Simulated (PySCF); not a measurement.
C4H10N, SMILES CC[N]CC, multiplicity 2.

Geometry: PBE-D3(BJ)/def2-SVP. The isomer is the one that the SMILES or the coordinates give; other isomers of the formula were not compared. One conformer was computed; it need not be the lowest.

The numbers are results of PBE-D3(BJ)/def2-SVP run with PySCF, not measurements.

No scaling factor is applied to the harmonic values.

```
mode  ν (cm⁻¹)  IR (km/mol)  moving atoms (share of kinetic energy)
----  --------  -----------  --------------------------------------
1           30          0.0                          H 66 %, C 34 %
2           77          2.3                  N 59 %, C 21 %, H 20 %
3          191          0.3                  C 47 %, H 33 %, N 20 %
4          228          1.7                          H 84 %, N 10 %
5          231          0.0                          H 89 %, C 11 %
6          421          8.4                  C 51 %, H 35 %, N 14 %
7          440          0.1                  C 65 %, H 24 %, N 10 %
8          683          2.7                          H 82 %, C 15 %
9          719          0.0                          H 84 %, C 16 %
10         835          0.7                  H 46 %, C 30 %, N 24 %
11         935          0.3                  H 49 %, C 41 %, N 10 %
12         970          8.9                          H 77 %, C 20 %
13        1016          0.0                          H 72 %, C 28 %
14        1048          5.5                  C 52 %, H 35 %, N 14 %
15        1049          1.1                          C 55 %, H 43 %
16        1111          3.9                  C 52 %, H 38 %, N 10 %
17        1129          2.0                  N 46 %, H 35 %, C 19 %
18        1208          0.0                          H 85 %, C 15 %
19        1217          1.4                          H 83 %, C 16 %
20        1297         29.7                          H 65 %, C 31 %
21        1320          2.8                          H 77 %, C 22 %
22        1337          0.1                          H 83 %, C 15 %
23        1348         14.1                           H 90 %, C 9 %
24        1352         39.6                          H 73 %, C 24 %
25        1370          1.7                          H 65 %, C 35 %
26        1409         14.1                                  H 97 %
27        1409          0.0                                  H 97 %
28        1425          2.2                                  H 95 %
29        1426          7.2                                  H 96 %
30        2829          0.5                                  H 95 %
31        2840         67.2                                  H 95 %
32        2856          0.0                           H 91 %, C 9 %
33        2863         66.3                           H 91 %, C 9 %
34        2978         36.7                                  H 97 %
35        2979          6.0                                  H 97 %
36        3073         11.6                           H 91 %, C 9 %
37        3073         22.4                           H 91 %, C 9 %
38        3074          0.0                           H 91 %, C 9 %
39        3074         31.1                           H 91 %, C 9 %
```
